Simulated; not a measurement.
Values are calculated unless marked as measured or tabulated.
Kinetic energies: the exact non-interacting value of the Kohn-Sham orbitals and orbital-free approximations, as 100 (|E| - |E exact|)/|E exact|, negative where the magnitude is too small. Species: Mo+ [Kr] 4d5; Cs4+ [Kr] 4d10 5s2 5p3; Cd2+ [Kr] 4d10; C4+ [He]. Level of theory: non-relativistic Kohn-Sham, PBE, spin-polarised, spherical densities, point nucleus (a radial shooting solver on a logarithmic mesh with Libxc functionals). Every spin shell is full or empty, so the densities are truly spherical. Functionals are evaluated on that one density, not self-consistently.

| functional | Mo+ | Cs4+ | Cd2+ | C4+ |
|---|---|---|---|---|
| exact (hartree) | 3975.02 | 7549.71 | 5463.91 | 32.2982 |
| Thomas-Fermi | -5.57 | -5.17 | -5.35 | -8.97 |
| TF + vW | +38.47 | +35.15 | +36.77 | +91.03 |
| TF + vW/9 | -0.68 | -0.69 | -0.67 | +2.14 |
| TF + vW/5 | +3.24 | +2.89 | +3.07 | +11.03 |
| APBEK | +0.14 | +0.09 | +0.13 | +1.55 |
| revAPBEK | +0.34 | +0.26 | +0.31 | +2.44 |
| Perdew 92 | -0.67 | -0.68 | -0.66 | +2.16 |
| Thakkar | -0.50 | -0.62 | -0.55 | +1.91 |
| LKT | +20.55 | +18.50 | +19.51 | +61.74 |
| PG1 | +16.19 | +14.51 | +15.34 | +54.33 |
| DePristo-Kress | -0.06 | -0.13 | -0.08 | +2.21 |
| Ernzerhof | -0.37 | -0.43 | -0.38 | +5.89 |

Timing: 4 timed runs behind this took 0.05 to 0.17 s of wall time each, on one thread (processor not recorded).
